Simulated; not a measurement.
Reactions of CH₃FOSi, SMILES `CO[Si]F`.

Calculated with an electronic-structure code (gas phase, PBE0-D4/def2-TZVP geometries, no zero-point term in ΔE). CCSD(T)/CBS adds triple-zeta CCSD(T) − MP2 to the extrapolated MP2 energy (def2 sets, frozen cores). This one scheme is used for every species. Double bonds are as drawn, so ΔE can hold a change between cis and trans. Functionals use def2-TZVPP. Elements past krypton have def2 core potentials. For Br, Ga, Ge, I, Sn, W outer-core shells are correlated without core-valence functions, which leaves a few kJ/mol of doubt a bond. Scalar relativity is left out up to krypton. One conformer a species, not always the lowest.

| reaction | CCSD(T)/CBS(def2) (kJ/mol) |
| --- | --- |
| `CO[Si]F` + H₂ → `F[SiH]` + CH₃OH | 165 |
| `CO[Si]F` + dimethylamine → `CN(C)[Si]F` + CH₃OH | 31 |
| `CO[Si]F` + `F/C=C/Br` → `F[Si]Br` + `CO/C=C/F` | 28 |
| `CO[Si]F` + `COB(O)F` → `CO[Si]O` + `COB(F)F` | ? |
| `CO[Si]F` + H–F → `F[Si]F` + CH₃OH | -27 |
| `CO[Si]F` + `[CH3][Ge]([NH2])([F])[Cl]` → `F[Si]F` + `C[O][Ge]([CH3])([NH2])[Cl]` | -4 |
| `CO[Si]F` + `C[O][SnH]([CH3])[SH]` → `CO[Si]OC` + `[CH3][SnH]([F])[SH]` | 16 |
| `CO[Si]F` + `[CH3][W](=[O])([F])=[S]` → `C[Si]F` + `C[O][W](=[O])([F])=[S]` | ? |
| `CO[Si]F` + `[OH][Sn][SH]` → `F[Si]S` + `C[O][Sn][OH]` | ? |
| `CO[Si]F` + `[CH3][Ga]([Cl])[I]` → `CO[Si]Cl` + `[CH3][Ga]([F])[I]` | 74 |

(1) Fill in the missing values. (Estimate.)

Largest T1 diagnostic: 0.023, for `[CH3][W](=[O])([F])=[S]`.

Results:

(1) The calculation gave: `CO[Si]F` + `COB(O)F` → `CO[Si]O` + `COB(F)F`: +26.5 kJ/mol; `CO[Si]F` + `[CH3][W](=[O])([F])=[S]` → `C[Si]F` + `C[O][W](=[O])([F])=[S]`: +52.9 kJ/mol; `CO[Si]F` + `[OH][Sn][SH]` → `F[Si]S` + `C[O][Sn][OH]`: +86.7 kJ/mol.

Wall times of runs on species here (2 to 14 atoms): PBE0-D4/def2-TZVPP single point (28 runs), 0.05 to 13 s each on 2 to 4 threads, plus one NVIDIA H100 GPU for 2 of the runs; PBE0-D4/def2-TZVP vibrational analysis (24 runs), 0.15 s to 5 min each on 2 to 4 threads. They ran on various AMD EPYC and Arm Neoverse processors (where recorded). Some hosts and some GPUs were shared, so the times are rough. The program was a development build.
